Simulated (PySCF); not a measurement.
B(H)2(OH)(NH3) (BH6NO), SMILES BO.N (of its parts, which are bonded in the computed structure), neutral, multiplicity 1. Atoms are numbered in the order given.

```xyz
9

B     -0.4924    -0.1952     0.4393
H     -0.2598    -1.0515     1.2741
H     -1.6564    -0.1646     0.0745
O      0.1172     1.0720     0.7234
H     -0.4593     1.7980     0.4912
N      0.3337    -0.7829    -0.9000
H      0.1862    -0.1926    -1.7126
H      0.0520    -1.7315    -1.1255
H      1.3262    -0.7775    -0.6851
```
Charge 0, spin multiplicity 1.

Geometry optimised at PBE0-D3(BJ)/def2-TZVP.

Calculation: PySCF with M06-2X/def2-TZVPD.

ESP charges are fitted to the potential on shells at 1.4 to 2.0 van der Waals radii. Atomic charges (e):

```json
[
 {"atom": "B1", "ESP fit": "0.62", "IAO": "0.03"},
 {"atom": "H2", "ESP fit": "-0.23", "IAO": "-0.06"},
 {"atom": "H3", "ESP fit": "-0.25", "IAO": "-0.07"},
 {"atom": "O4", "ESP fit": "-0.77", "IAO": "-0.67"},
 {"atom": "H5", "ESP fit": "0.38", "IAO": "0.35"},
 {"atom": "N6", "ESP fit": "-0.90", "IAO": "-0.47"},
 {"atom": "H7", "ESP fit": "0.37", "IAO": "0.29"},
 {"atom": "H8", "ESP fit": "0.37", "IAO": "0.30"},
 {"atom": "H9", "ESP fit": "0.40", "IAO": "0.30"}
]
```
